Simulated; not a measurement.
Values are calculated unless marked as measured or tabulated.
Species: Lr XIV. Configuration: [Rn] 5f4 (the NIST ground configuration). Code: a radial shooting solver on a logarithmic mesh with Libxc functionals. Model: scalar-relativistic Kohn-Sham, exchange-only LDA, spin-polarised, spherical densities, point nucleus; open shells are filled with parallel spins first (spin-orbit coupling, left out, can overturn this in heavy ions).

Radial electron density D(r) = 4 pi r^2 rho(r):

| r (bohr) | D(r) (e/bohr) | spin D(r) |
|---|---|---|
| 0.0005648 | 21.75 | -0.0000382 |
| 0.0007532 | 30.54 | -0.0000529 |
| 0.001005 | 42.29 | -0.0000722 |
| 0.00134 | 57.51 | -0.0000961 |
| 0.001787 | 76.35 | -0.000124 |
| 0.002384 | 98.17 | -0.000153 |
| 0.003179 | 121.0 | -0.000180 |
| 0.00424 | 141.2 | -0.000200 |
| 0.005656 | 153.7 | -0.000213 |
| 0.007543 | 154.3 | -0.000239 |
| 0.01006 | 144.1 | -0.000336 |
| 0.01342 | 133.9 | -0.000609 |
| 0.0179 | 141.4 | -0.00116 |
| 0.02387 | 173.6 | -0.00190 |
| 0.03184 | 206.4 | -0.00211 |
| 0.04246 | 201.4 | 0.00209 |
| 0.05709 | 169.9 | 0.0318 |
| 0.07614 | 179.0 | 0.163 |
| 0.1016 | 206.4 | 0.569 |
| 0.1355 | 166.9 | 1.37 |
| 0.1807 | 133.7 | 2.07 |
| 0.241 | 155.6 | 1.50 |
| 0.3214 | 113.9 | 0.0824 |
| 0.4286 | 61.96 | 1.12 |
| 0.5717 | 53.53 | 5.04 |
| 0.7625 | 34.71 | 6.35 |
| 1.017 | 19.46 | 3.48 |
| 1.356 | 8.833 | 0.778 |
| 1.809 | 1.597 | 0.0431 |
| 2.413 | 0.07454 | -0.000907 |
| 3.218 | 0.0006055 | -0.0000264 |

D(r) has 4 maxima, at r = 0.00664, 0.0356, 0.102, 0.243 bohr, and minima at 0.0143, 0.0628, 0.175 bohr, inside which lie 1.81, 10.63, 30.09 electrons.

The calculation behind this took 0.39 s (wall time) on one thread (processor not recorded).
